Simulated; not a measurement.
Relaxation of trans-[Cr(NCS)2(acac)2]- (C12H14CrN2O4S2⁻) with UKS PBE-D4/def2-SVP.

```sh
$ dft run in.yaml --threads 4 --pin off --events-out ev --progress --plain --max-ram 46080MiB --backend cuda --devices 0, --max-vram 37GiB
```

```yaml
crystal:
  periodic: [false, false, false]
  atoms:
    - {symbol: Cr, position_ang: [0.001740, 0.001030, 0.004690]}
    - {symbol: N, position_ang: [0.004230, 0.001470, 1.907930]}
    - {symbol: C, position_ang: [-0.005800, -0.019090, 3.079080]}
    - {symbol: S, position_ang: [-0.018200, -0.043370, 4.669960]}
    - {symbol: N, position_ang: [-0.004020, -0.001130, -1.898540]}
    - {symbol: C, position_ang: [-0.010300, 0.009460, -3.069900]}
    - {symbol: S, position_ang: [-0.018590, 0.021500, -4.660870]}
    - {symbol: O, position_ang: [2.021440, -0.000750, 0.002230]}
    - {symbol: C, position_ang: [2.795550, 0.989200, 0.003050]}
    - {symbol: C, position_ang: [4.282340, 0.672860, 0.011120]}
    - {symbol: C, position_ang: [2.403940, 2.332840, -0.002440]}
    - {symbol: C, position_ang: [1.071740, 2.762040, -0.006480]}
    - {symbol: C, position_ang: [0.796410, 4.256730, -0.019080]}
    - {symbol: O, position_ang: [0.060960, 2.015320, -0.001230]}
    - {symbol: H, position_ang: [4.886930, 1.574280, -0.009720]}
    - {symbol: H, position_ang: [4.515760, 0.097550, 0.905090]}
    - {symbol: H, position_ang: [4.517330, 0.054430, -0.853020]}
    - {symbol: H, position_ang: [3.178160, 3.085640, -0.004050]}
    - {symbol: H, position_ang: [1.714190, 4.836390, -0.009330]}
    - {symbol: H, position_ang: [0.192480, 4.512660, 0.849430]}
    - {symbol: H, position_ang: [0.219320, 4.501440, -0.908990]}
    - {symbol: O, position_ang: [-2.017410, 0.002690, 0.008400]}
    - {symbol: C, position_ang: [-2.791790, -0.987060, 0.003670]}
    - {symbol: C, position_ang: [-4.278500, -0.670240, 0.003720]}
    - {symbol: C, position_ang: [-2.400410, -2.330760, -0.000920]}
    - {symbol: C, position_ang: [-1.068230, -2.760150, 0.001450]}
    - {symbol: C, position_ang: [-0.793030, -4.254930, -0.002990]}
    - {symbol: O, position_ang: [-0.057320, -2.013610, 0.006250]}
    - {symbol: H, position_ang: [-4.883330, -1.571690, -0.003740]}
    - {symbol: H, position_ang: [-4.513730, -0.079630, 0.887160]}
    - {symbol: H, position_ang: [-4.511170, -0.066560, -0.871480]}
    - {symbol: H, position_ang: [-3.174690, -3.083460, -0.005630]}
    - {symbol: H, position_ang: [-1.710720, -4.834460, 0.016800]}
    - {symbol: H, position_ang: [-0.183440, -4.504640, 0.863340]}
    - {symbol: H, position_ang: [-0.221880, -4.506020, -0.894950]}
basis:
  gaussian: {orbitals: def2-SVP}
total_charge: -1
magnetization: {spin_polarized: true, initial_magnetization: 3}
hamiltonian: {xc: pbe, dispersion: d4}
scf: {lower_state_search: "off"}
output: {orbitals: {seedname: orbitals}}
relax: {f_tol: 0.03, max_steps: 70}
```

It took 24 s on 4 threads of AMD EPYC 7R13 on a shared host and a share (37 GiB) of an NVIDIA H100 80GB HBM3.

Positions (Å) and forces (eV/Å) at steps 1, 2, 3, 4, 5, 6 of 6:

```xyz
35
step=1 energy=-73870.4161 eV
Cr    0.002    0.001    0.005    0.003   -0.003   -0.003
N     0.004    0.001    1.908    0.021    0.041   -2.181
C    -0.006   -0.019    3.079   -0.012   -0.019    1.613
S    -0.018   -0.043    4.670   -0.011   -0.023    1.389
N    -0.004   -0.001   -1.899    0.016   -0.020    2.173
C    -0.010    0.009   -3.070   -0.008    0.008   -1.603
S    -0.019    0.021   -4.661   -0.007    0.012   -1.393
O     2.021   -0.001    0.002   -0.859   -1.042    0.005
C     2.796    0.989    0.003    0.690    0.269   -0.005
C     4.282    0.673    0.011   -0.722    0.151   -0.010
C     2.404    2.333   -0.002    0.013    0.023    0.001
C     1.072    2.762   -0.006    0.301    0.676    0.001
C     0.796    4.257   -0.019    0.126   -0.725    0.009
O     0.061    2.015   -0.001   -1.072   -0.799    0.003
H     4.887    1.574   -0.010    0.421    0.547   -0.011
H     4.516    0.098    0.905    0.173   -0.405    0.549
H     4.517    0.054   -0.853    0.171   -0.430   -0.526
H     3.178    3.086   -0.004    0.471    0.458   -0.002
H     1.714    4.836   -0.009    0.559    0.407    0.005
H     0.192    4.513    0.849   -0.419    0.186    0.529
H     0.219    4.501   -0.909   -0.402    0.181   -0.543
O    -2.017    0.003    0.008    0.856    1.043    0.005
C    -2.792   -0.987    0.004   -0.690   -0.271   -0.005
C    -4.279   -0.670    0.004    0.723   -0.150    0.000
C    -2.400   -2.331   -0.001   -0.011   -0.022   -0.001
C    -1.068   -2.760    0.001   -0.302   -0.677    0.001
C    -0.793   -4.255   -0.003   -0.127    0.725    0.007
O    -0.057   -2.014    0.006    1.073    0.802    0.004
H    -4.883   -1.572   -0.004   -0.422   -0.547   -0.004
H    -4.514   -0.080    0.887   -0.173    0.413    0.540
H    -4.511   -0.067   -0.871   -0.170    0.421   -0.535
H    -3.175   -3.083   -0.006   -0.472   -0.459   -0.001
H    -1.711   -4.834    0.017   -0.560   -0.407    0.010
H    -0.183   -4.505    0.863    0.422   -0.182    0.527
H    -0.222   -4.506   -0.895    0.400   -0.185   -0.546
35
step=2 energy=-73870.7454 eV
Cr    0.002    0.001    0.004    0.002   -0.002    0.000
N     0.004    0.002    1.934   -0.003   -0.008    0.395
C    -0.006   -0.018    3.132    0.007    0.017   -0.615
S    -0.018   -0.041    4.738   -0.004   -0.010    0.613
N    -0.003   -0.001   -1.926    0.000    0.005   -0.395
C    -0.009    0.009   -3.124    0.003   -0.010    0.617
S    -0.016    0.020   -4.730   -0.003    0.005   -0.615
O     2.002   -0.039    0.002   -0.390   -0.344    0.000
C     2.781    0.961    0.002    0.294    0.164    0.009
C     4.265    0.629    0.010   -0.304    0.080   -0.009
C     2.386    2.316   -0.003   -0.032   -0.029   -0.002
C     1.043    2.749   -0.005    0.176    0.283   -0.009
C     0.753    4.242   -0.017    0.069   -0.305    0.007
O     0.021    1.999   -0.001   -0.361   -0.358    0.004
H     4.894    1.532   -0.010    0.132    0.133   -0.002
H     4.497    0.039    0.913    0.050   -0.119    0.148
H     4.498   -0.003   -0.863    0.050   -0.125   -0.142
H     3.170    3.078   -0.005    0.126    0.122    0.000
H     1.673    4.845   -0.008    0.137    0.129    0.001
H     0.135    4.497    0.860   -0.122    0.055    0.143
H     0.161    4.487   -0.916   -0.118    0.053   -0.146
O    -1.998    0.041    0.008    0.388    0.345   -0.002
C    -2.777   -0.959    0.003   -0.294   -0.164    0.003
C    -4.262   -0.627    0.004    0.304   -0.080   -0.001
C    -2.382   -2.314    0.000    0.033    0.029    0.002
C    -1.039   -2.747    0.002   -0.177   -0.284   -0.007
C    -0.749   -4.241   -0.003   -0.070    0.305    0.006
O    -0.018   -1.997    0.006    0.361    0.361    0.001
H    -4.890   -1.530   -0.003   -0.132   -0.133   -0.001
H    -4.495   -0.022    0.896   -0.050    0.121    0.145
H    -4.493   -0.009   -0.881   -0.050    0.123   -0.144
H    -3.166   -3.076   -0.004   -0.126   -0.122   -0.001
H    -1.670   -4.843    0.016   -0.137   -0.129    0.002
H    -0.126   -4.490    0.872    0.123   -0.054    0.142
H    -0.164   -4.490   -0.904    0.117   -0.053   -0.147
35
step=3 energy=-73870.7961 eV
Cr    0.001    0.001    0.004    0.002    0.000    0.000
N     0.003    0.002    1.959   -0.005   -0.009    0.232
C    -0.006   -0.016    3.157    0.004    0.010   -0.277
S    -0.018   -0.037    4.775   -0.001   -0.003    0.141
N    -0.002   -0.002   -1.951    0.000    0.006   -0.233
C    -0.007    0.007   -3.149    0.002   -0.007    0.277
S    -0.013    0.017   -4.768    0.000    0.002   -0.141
O     1.981   -0.060    0.003   -0.080   -0.005    0.007
C     2.765    0.943    0.003    0.095    0.057   -0.022
C     4.245    0.599    0.008   -0.054    0.012    0.007
C     2.371    2.302   -0.003   -0.029   -0.029    0.000
C     1.024    2.736   -0.006    0.057    0.087    0.019
C     0.722    4.224   -0.015    0.010   -0.053   -0.007
O    -0.002    1.981   -0.001   -0.009   -0.072   -0.006
H     4.893    1.495   -0.012   -0.009   -0.023    0.001
H     4.474   -0.001    0.914    0.000    0.004   -0.014
H     4.472   -0.042   -0.869   -0.004    0.007    0.013
H     3.159    3.068   -0.005   -0.014   -0.014    0.000
H     1.637    4.847   -0.005   -0.023   -0.008    0.000
H     0.096    4.474    0.867    0.007   -0.004   -0.013
H     0.121    4.467   -0.915    0.004    0.000    0.013
O    -1.978    0.062    0.007    0.080    0.005    0.002
C    -2.762   -0.941    0.004   -0.095   -0.056   -0.010
C    -4.242   -0.597    0.003    0.054   -0.012    0.004
C    -2.368   -2.300    0.000    0.030    0.029    0.000
C    -1.021   -2.734    0.001   -0.058   -0.088    0.012
C    -0.719   -4.223   -0.003   -0.010    0.053   -0.004
O     0.005   -1.979    0.006    0.009    0.073   -0.004
H    -4.890   -1.494   -0.003    0.009    0.023    0.000
H    -4.471    0.019    0.898    0.001   -0.005   -0.013
H    -4.468    0.029   -0.885    0.003   -0.006    0.013
H    -3.156   -3.066   -0.003    0.014    0.014    0.000
H    -1.634   -4.845    0.015    0.023    0.008   -0.001
H    -0.088   -4.468    0.876   -0.007    0.003   -0.012
H    -0.123   -4.469   -0.906   -0.004    0.001    0.014
35
step=4 energy=-73870.7994 eV
Cr    0.001    0.001    0.004    0.001    0.000    0.000
N     0.003    0.002    1.968   -0.003   -0.007    0.038
C    -0.006   -0.014    3.164    0.002    0.006   -0.040
S    -0.017   -0.034    4.787    0.000   -0.001    0.004
N    -0.001   -0.002   -1.960   -0.001    0.005   -0.038
C    -0.006    0.007   -3.157    0.001   -0.004    0.040
S    -0.011    0.016   -4.780    0.000    0.001   -0.004
O     1.975   -0.060    0.002   -0.017    0.014   -0.011
C     2.762    0.942   -0.001    0.037    0.008    0.043
C     4.238    0.592    0.008   -0.015    0.000   -0.014
C     2.369    2.300   -0.003   -0.013   -0.014   -0.001
C     1.022    2.733   -0.002    0.007    0.033   -0.040
C     0.715    4.218   -0.014   -0.001   -0.014    0.014
O    -0.002    1.975    0.000    0.013   -0.015    0.011
H     4.891    1.485   -0.011   -0.002   -0.005   -0.001
H     4.463   -0.010    0.912   -0.006    0.004   -0.006
H     4.464   -0.049   -0.868    0.002    0.002    0.004
H     3.157    3.066   -0.006   -0.002   -0.002    0.000
H     1.626    4.846   -0.005   -0.005   -0.002    0.001
H     0.088    4.466    0.867    0.002    0.002   -0.004
H     0.112    4.458   -0.914    0.004   -0.006    0.006
O    -1.972    0.062    0.005    0.017   -0.015   -0.007
C    -2.760   -0.940    0.002   -0.037   -0.007    0.021
C    -4.235   -0.590    0.003    0.014    0.000   -0.007
C    -2.366   -2.299    0.000    0.013    0.013    0.002
C    -1.020   -2.732    0.004   -0.007   -0.034   -0.025
C    -0.713   -4.217   -0.003    0.001    0.014    0.008
O     0.005   -1.973    0.006   -0.013    0.015    0.006
H    -4.888   -1.483   -0.002    0.002    0.005    0.000
H    -4.461    0.027    0.897    0.004   -0.003   -0.005
H    -4.461    0.036   -0.884    0.000   -0.002    0.004
H    -3.154   -3.064   -0.002    0.002    0.002    0.000
H    -1.624   -4.844    0.013    0.005    0.002    0.000
H    -0.081   -4.461    0.875   -0.002   -0.001   -0.004
H    -0.115   -4.460   -0.906   -0.003    0.005    0.006
35
step=5 energy=-73870.7994 eV
Cr    0.001    0.001    0.004    0.001    0.001    0.000
N     0.002    0.002    1.969   -0.003   -0.006   -0.026
C    -0.007   -0.013    3.165    0.002    0.005    0.033
S    -0.017   -0.032    4.789    0.000   -0.001   -0.022
N    -0.001   -0.002   -1.962    0.000    0.004    0.026
C    -0.005    0.006   -3.158    0.000   -0.003   -0.033
S    -0.010    0.015   -4.782    0.000    0.000    0.022
O     1.973   -0.058    0.004    0.004    0.010    0.018
C     2.763    0.943    0.005    0.003   -0.009   -0.061
C     4.237    0.590    0.006    0.001   -0.002    0.021
C     2.369    2.301   -0.003   -0.002   -0.002    0.001
C     1.023    2.734   -0.008   -0.009    0.003    0.058
C     0.714    4.217   -0.012   -0.002    0.001   -0.020
O     0.000    1.974   -0.001    0.010    0.003   -0.016
H     4.892    1.481   -0.013    0.001    0.002    0.001
H     4.464   -0.013    0.909    0.006   -0.003    0.001
H     4.458   -0.050   -0.872   -0.006    0.002   -0.001
H     3.157    3.066   -0.005    0.002    0.002    0.000
H     1.623    4.846   -0.002    0.002    0.001   -0.001
H     0.087    4.461    0.870    0.002   -0.006    0.000
H     0.109    4.458   -0.910   -0.003    0.006   -0.001
O    -1.971    0.060    0.005   -0.004   -0.010    0.008
C    -2.760   -0.942    0.004   -0.003    0.009   -0.031
C    -4.234   -0.589    0.002   -0.001    0.002    0.011
C    -2.367   -2.300    0.000    0.001    0.001    0.000
C    -1.021   -2.732    0.000    0.009   -0.003    0.035
C    -0.711   -4.216   -0.002    0.002   -0.001   -0.012
O     0.003   -1.972    0.005   -0.010   -0.003   -0.011
H    -4.889   -1.480   -0.003   -0.001   -0.002    0.001
H    -4.460    0.029    0.895   -0.003    0.002    0.001
H    -4.456    0.038   -0.886    0.003   -0.001    0.000
H    -3.155   -3.065   -0.002   -0.002   -0.002    0.000
H    -1.621   -4.845    0.014   -0.002   -0.001   -0.001
H    -0.080   -4.457    0.877   -0.001    0.003    0.001
H    -0.111   -4.459   -0.903    0.002   -0.003    0.000
35
step=6 energy=-73870.7998 eV
Cr    0.001    0.001    0.004    0.001    0.001    0.000
N     0.002    0.002    1.968   -0.003   -0.006   -0.008
C    -0.007   -0.013    3.164    0.002    0.005    0.011
S    -0.017   -0.031    4.787    0.000   -0.001   -0.006
N    -0.001   -0.001   -1.961    0.000    0.004    0.008
C    -0.005    0.006   -3.157    0.000   -0.003   -0.011
S    -0.010    0.014   -4.780    0.000    0.001    0.006
O     1.974   -0.058    0.003   -0.001    0.005    0.002
C     2.763    0.944    0.001    0.003   -0.004   -0.003
C     4.237    0.591    0.007   -0.001    0.000    0.001
C     2.370    2.302   -0.003   -0.001   -0.001    0.000
C     1.024    2.734   -0.004   -0.004    0.002    0.002
C     0.714    4.218   -0.012    0.000   -0.001   -0.001
O     0.000    1.974    0.000    0.005   -0.001   -0.001
H     4.892    1.482   -0.012    0.001    0.001    0.000
H     4.463   -0.013    0.910    0.000   -0.001    0.000
H     4.461   -0.050   -0.871    0.000    0.000   -0.001
H     3.158    3.067   -0.005    0.001    0.001    0.000
H     1.624    4.847   -0.003    0.001    0.001    0.000
H     0.087    4.463    0.870    0.000    0.000    0.001
H     0.110    4.457   -0.911   -0.001    0.000    0.000
O    -1.971    0.059    0.005    0.001   -0.005    0.000
C    -2.761   -0.942    0.003   -0.003    0.004   -0.001
C    -4.235   -0.589    0.003    0.001    0.000    0.000
C    -2.367   -2.300    0.000    0.001    0.001    0.000
C    -1.021   -2.733    0.002    0.004   -0.003    0.002
C    -0.712   -4.216   -0.003    0.000    0.001   -0.001
O     0.002   -1.973    0.005   -0.005    0.001   -0.002
H    -4.890   -1.480   -0.002   -0.001   -0.001    0.000
H    -4.460    0.029    0.896    0.000    0.000    0.000
H    -4.458    0.037   -0.885    0.000    0.000    0.000
H    -3.155   -3.065   -0.002   -0.001   -0.001    0.000
H    -1.621   -4.845    0.012   -0.001   -0.001    0.000
H    -0.080   -4.458    0.877    0.000    0.000    0.001
H    -0.112   -4.459   -0.904    0.001    0.000    0.000
```
